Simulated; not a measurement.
A made-up structure of C2H3BS, singlet:

B1  (1.134, 0.034, 0.048)
C2  (0.771, -1.072, 1.123)
S3  (0.625, -2.503, 1.344)
C4  (-0.412, 0.780, -0.541)
H5  (-0.157, 1.654, -1.143)
H6  (-1.021, 1.063, 0.316)
H7  (-0.939, 0.043, -1.147)
(Å)

It is relaxed with PBE-D4/def2-SVP and then PBE0-D4/def2-TZVP. Atoms count as bonded within 1.22 times the sum of their covalent radii (H–H: 0.88 Å). The end point is not checked to be a true minimum.

(1) Does its bonding change? (A judgement: the text doesn't fix the answer.)

Results:

(1) By the calculation: No: no bond forms or breaks.

Where it ends: The first stage lowers the energy by 1.92 eV in 13 steps. It ends as C₂H₃BS ([CH3][B][C][S]):
B1  (0.199, -0.286, 0.235)
C2  (0.750, -1.374, 0.891)
S3  (1.375, -2.604, 1.636)
C4  (-0.436, 0.870, -0.519)
H5  (0.280, 1.496, -1.057)
H6  (-1.089, 1.495, 0.095)
H7  (-1.078, 0.404, -1.282)
(Å)

Labels in which every atom is bracketed show which atoms are joined, not bond orders.

For scale, one of the runs: PBE0-D4/def2-TZVP relaxation, 148 basis functions, launched by `dft run in.yaml --threads 2 --pin off --events-out ev --progress --plain --max-ram 4352MiB`. Hardware: 2 CPU threads of an Intel Xeon 6975P-C, shared host. Wall time about 40 s.
